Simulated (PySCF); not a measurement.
# How methods differ on the ionisation energy of At²⁺

At²⁺ [Xe] 4f14 5d10 6s2 6p3 (4S) → At³⁺ [Xe] 4f14 5d10 6s2 6p2 (3P), as a difference of total energies. Calculation: PySCF 2.14, in aug-cc-pwCVQZ-PP with ECP60MDF; a scalar-relativistic core potential. The calculations carry no spin-orbit coupling.

```
 method  ionisation energy (eV)  difference from reference (eV)
    UHF                  28.215                          +1.635
r2SCAN0                  28.932                          +2.352
   PW91                  28.687                          +2.107
 PBEsol                  28.674                          +2.094
```

Reference: 26.58 ± 0.05 eV (semi-empirical (NIST evaluation); NIST Atomic Spectra Database, ionization energies).

Spin-orbit coupling is strong in these open shells (close to jj coupling). The scalar numbers leave it out and a first-order estimate fails, so it can dominate the gap to the real levels.
